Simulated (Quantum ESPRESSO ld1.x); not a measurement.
All-electron atom: Lr19+ in [Hg] 5f4.

Method: Dirac Kohn-Sham, PW91, spin-unpolarised, spherical densities, point nucleus; open shells fill j = l - 1/2 first; computed with ld1.x of Quantum ESPRESSO 7.5.

Energy parts (eV):
| part | energy |
|---|---|
| total | -1025040 |
| kinetic | 1364459 |
| electron-nucleus | -2712091 |
| Hartree | 338387 |
| exchange-correlation | -15796 |

Orbitals (lengths in bohr, moments of r in powers of bohr; <r^-3> diverges for s and p1/2; r(max) is where P^2 peaks):
| orbital | occ. | eigenvalue (eV) | <r^-3> | r(max) | <r> |
|---|---|---|---|---|---|
| 1s1/2 | 2 | -154285.900 | - | 0.0065 | 0.01138 |
| 2s1/2 | 2 | -30483.755 | - | 0.040 | 0.04689 |
| 2p1/2 | 2 | -29485.421 | - | 0.028 | 0.03730 |
| 2p3/2 | 4 | -22638.033 | 53700 | 0.038 | 0.04918 |
| 3s1/2 | 2 | -8276.366 | - | 0.115 | 0.1231 |
| 3p1/2 | 2 | -7828.043 | - | 0.105 | 0.1148 |
| 3p3/2 | 4 | -6203.395 | 14020 | 0.126 | 0.1360 |
| 3d3/2 | 4 | -5537.201 | 2523 | 0.097 | 0.1165 |
| 3d5/2 | 6 | -5233.701 | 1801 | 0.101 | 0.1225 |
| 4s1/2 | 2 | -2548.422 | - | 0.254 | 0.2647 |
| 4p1/2 | 2 | -2341.116 | - | 0.250 | 0.2615 |
| 4p3/2 | 4 | -1892.518 | 3954 | 0.289 | 0.3012 |
| 4d3/2 | 4 | -1577.344 | 685.2 | 0.275 | 0.2939 |
| 4d5/2 | 6 | -1499.266 | 473.7 | 0.284 | 0.3050 |
| 4f5/2 | 6 | -1084.874 | 125.1 | 0.236 | 0.2858 |
| 4f7/2 | 8 | -1062.695 | 115.1 | 0.240 | 0.2910 |
| 5s1/2 | 2 | -907.856 | - | 0.513 | 0.5281 |
| 5p1/2 | 2 | -820.090 | - | 0.522 | 0.5407 |
| 5p3/2 | 4 | -695.114 | 1112 | 0.593 | 0.6145 |
| 5d3/2 | 4 | -566.847 | 175.3 | 0.617 | 0.6508 |
| 5d5/2 | 6 | -547.149 | 120.6 | 0.637 | 0.6718 |
| 5f5/2 | 4 | -394.427 | 25.46 | 0.690 | 0.7532 |
| 5f7/2 | 0 | -389.993 | 23.43 | 0.701 | 0.7632 |
| 6s1/2 | 2 | -421.627 | - | 0.974 | 0.9862 |
| 6p1/2 | 0 | -386.126 | - | 1.01 | 1.029 |
| 6p3/2 | 0 | -346.535 | 363.1 | 1.13 | 1.142 |
| 7s1/2 | 0 | -248.181 | - | 1.68 | 1.613 |

The highest occupied level is 5f5/2 at -394.43 eV. For comparison, the ionisation energy in NIST's Atomic Spectra Database is 431 eV (theoretical). In exact Kohn-Sham theory the highest level is minus the ionisation energy, but local and semilocal functionals leave it too shallow, through self-interaction and a potential that decays too fast; potentials with the right tail come closer. The density falls to 0.001 e/bohr^3 at r = 1.94 bohr.

Beside tabulated values, note that spin-unpolarised runs miss the spin-polarisation part of the exchange energy of open shells.

Timing: the calculation behind this needed 1.7 s of wall time on one thread (processor not recorded).
